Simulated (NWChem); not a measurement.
```tsv
	SMILES	formula	geometry optimised at
A	C(=O)(O)C(F)(F)F	C2HF3O2	PBE0/def2-SVP
B	C=CBr	C2H3Br	B3LYP/6-31G* (spherical d)
C	[Cl][Ba][Cl]	BaCl2	PBE-D3(BJ)/def2-SVP
D	IB(I)I	BI3	PBE0/def2-SVP
```

Question: Rank by dipole moment, lowest first, as NWChem gives it at LDA (Slater exchange, PW92)/def2-SVP; def2 core potentials past Kr. Flexible species stand in one conformer each, which need not be the lowest.

Answer: D (0.00 D), B (1.30 D), A (2.17 D), C (7.00 D)
